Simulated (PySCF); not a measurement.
Order these species by their calculated properties.

Species are written as SMILES; each is one conformer at its optimised geometry, gas phase, non-relativistic unless stated; the electronic structure was computed with PySCF and density fitting.

The conformers computed, where there is a choice (atom-mapped SMILES and torsion angles):
- `[CH3:1][C:2]#[C:3][Si@@H:4]([CH2:5][Cl:6])[C@H:7]([F:8])[Cl:9]`: C3–Si4–C5–Cl6 -65°, C3–Si4–C7–F8 -173°
- `[CH:1]#[C:2][C@H:3]([CH3:4])[C:5](=[CH2:6])[CH:7]=[C:8]([F:9])[F:10]`: C2–C3–C5–C6 22°, C3–C5–C7–C8 5°
- `[F:1][CH2:2][Si@H:3]1[CH:4]=[CH:5][CH:6]=[C:7]1[CH:8]1[CH2:9][CH2:10]1`: F1–C2–Si3–C4 81°, C6–C7–C8–C9 -35°
- `[CH:1]#[C:2][Si@@H:3]1[CH2:4][C@@H:5]([CH:6]2[CH2:7][CH2:8]2)[C@H:9]1[F:10]`: C4–C5–C6–C7 -156°
- `[CH3:1][C:2]#[C:3][C@@H:4]([CH3:5])[Si@H:6]([F:7])[C:8]#[C:9][CH3:10]`: C3–C4–Si6–F7 180°
- `[F:1][C@H:2]([SiH3:3])[CH2:4][SiH2:5][SiH2:6][O:7][SiH3:8]`: F1–C2–C4–Si5 -58°, C2–C4–Si5–Si6 57°, C4–Si5–Si6–O7 160°, Si5–Si6–O7–Si8 68°
- `[CH2:1]=[CH:2][C@@H:3]1[CH:4]=[C:5]([SiH2:6][F:7])[CH:8]=[CH:9][CH2:10]1`: C1–C2–C3–C4 -118°, C4–C5–Si6–F7 -1°
- `[CH:1]#[C:2][SiH2:3][C@@H:4]([CH2:5][F:6])[CH:7]([Cl:8])[Cl:9]`: C2–Si3–C4–C5 -164°, Si3–C4–C5–F6 -45°, Si3–C4–C7–Cl8 -57°
- `[CH2:1]=[CH:2][CH2:3][C:4]#[C:5][C@@:6]1([SiH3:7])[CH2:8][C@H:9]1[F:10]`: C1–C2–C3–C4 -1°
- `[CH:1]#[C:2][Si@@:3]([F:4])([C:5]#[C:6][CH3:7])[CH2:8][CH2:9][CH3:10]`: C2–Si3–C8–C9 -63°, Si3–C8–C9–C10 180°

Question: Rank by HOMO–LUMO gap, lowest first (PBE0/pcSseg-1 at GFN2-xTB geometries).
A. `CC#C[C@@H](C)[Si@H](F)C#CC`
B. `C#C[C@H](C)C(=C)C=C(F)F`
C. `CC#C[Si@@H](CCl)[C@H](F)Cl`
D. `C#C[Si@@H]1C[C@@H](C2CC2)[C@H]1F`
E. `C1=CC=C(C2CC2)[Si@H]1CF`

Answer: E (4.68 eV), B (6.03 eV), A (6.82 eV), D (7.00 eV), C (7.52 eV).

Question: Rank by HOMO energy, highest first (PBE0/pcSseg-1 at GFN2-xTB geometries).
A. `CC#C[C@@H](C)[Si@H](F)C#CC`
B. `C=C[C@@H]1C=C([SiH2]F)C=CC1`
C. `F[C@H]([SiH3])C[SiH2][SiH2]O[SiH3]`
D. `CC#C[Si@@H](CCl)[C@H](F)Cl`

Answer: B (-6.56 eV), A (-6.98 eV), C (-7.72 eV), D (-7.85 eV).

Question: Give the two extremes of that set in hartree.

Answer: `CC#C[Si@@H](CCl)[C@H](F)Cl`: -0.289 Eh; `C=C[C@@H]1C=C([SiH2]F)C=CC1`: -0.241 Eh.

Question: Rank by dipole moment, lowest first (PBE0/pcSseg-1 at GFN2-xTB geometries).
A. `[Si@@H]1(C=CC=C1C1CC1)CF`
B. `C#C[SiH2][C@H](C(Cl)Cl)CF`
C. `F[C@H]([SiH3])C[SiH2][SiH2]O[SiH3]`
D. `C#C[C@H](C)C(=C)C=C(F)F`
E. `CC#C[C@@H](C)[Si@H](F)C#CC`
F. `C=CCC#C[C@@]1([SiH3])C[C@H]1F`
G. `C1[C@@H](C=C([SiH2]F)C=C1)C=C`

Answer: D (0.99 D), F (1.24 D), B (1.66 D), C (1.89 D), G (2.16 D), A (2.37 D), E (2.77 D).

Question: Rank by smallest rotational constant, highest first (GFN2-xTB).
A. `[C@@H](C#C)(C)C(C=C(F)F)=C`
B. `F[C@H]([SiH3])C[SiH2][SiH2]O[SiH3]`
C. `CC#C[Si@@H](CCl)[C@H](F)Cl`
D. `CC#C[C@@H](C)[Si@H](F)C#CC`
E. `CCC[Si@@](F)(C#C)C#CC`

Answer: A (0.657 GHz), E (0.552 GHz), D (0.454 GHz), C (0.394 GHz), B (0.304 GHz).

Question: Give the two extremes of that set in cm⁻¹.

Answer: `F[C@H]([SiH3])C[SiH2][SiH2]O[SiH3]`: 0.0101 cm⁻¹; `C#C[C@H](C)C(=C)C=C(F)F`: 0.0219 cm⁻¹.

Cost: 10 timed runs behind this (PBE0/pcSseg-1 NMR shielding; inputs of 16 to 21 atoms) took 41 s to 2.2 min of wall time each (median 94 s), on one thread of various Arm Neoverse processors. The hosts were shared with other jobs, which can slow a run.
